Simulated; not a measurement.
Consider the silylene formation by 1,1-elimination: `CC[Si](N)(N)Cl` → `CCCl` + `N[Si]N`.

Computed with an electronic-structure code on PBE0-D4/def2-TZVP structures; ΔE is electronic, products minus reactants. CCSD(T)/CBS adds triple-zeta CCSD(T) − MP2 to the extrapolated MP2 energy (def2 sets, frozen cores). This one scheme is used for every species. Functionals use def2-TZVPP. B3LYP here is the variant with VWN-RPA as its local correlation; programs differ in this. One conformer a species, not always the lowest.

| level | ΔE (kJ/mol) |
| --- | --- |
| B3LYP-D4 | 285.6 |
| ωB97X-V | 302.0 |
| r2SCAN | 302.8 |
| CCSD(T)/def2-TZVPP | 291.3 |

Question: What does CCSD(T)/CBS give? (An estimate is asked.)

Answer: The calculation gave: +297.3 kJ/mol. The listed levels differ from it by -11.7, 4.7, 5.5, -6.0 kJ/mol.

Largest T1 diagnostic among the species: 0.013.

From PBE to PBE0 (25 % exact exchange), in def2-TZVPP and without D4, ΔE moves by +21.4 kJ/mol. In def2-TZVPP, CCSD(T) changes the Hartree–Fock value by +10.0 kJ/mol (the triples alone add +0.8 kJ/mol) and MP2 changes it by +29.5 kJ/mol. The D4 term adds +24.3 kJ/mol with B3LYP and +13.8 kJ/mol with PBE0; it sums over pairs of atoms, weighted by their polarisabilities, and B3LYP, whose exchange is more repulsive, gets the larger term.

CCSD(T)/CBS has its own doubt, a few kJ/mol and more with outer-core shells, so smaller differences from it don't rank the levels.

Wall-clock times of runs on species here (7 to 15 atoms): PBE0-D4/def2-TZVPP single point (3 runs), 0.95 to 4.3 s each on 2 to 4 threads, plus one NVIDIA H100 GPU for one of the runs; PBE0-D4/def2-TZVP vibrational analysis (2 runs), 27 to 66 s each on 2 to 4 threads. They ran on AMD EPYC 7R13 or Arm Neoverse V1. The hosts and some GPUs were shared with other jobs. The program was a development build.
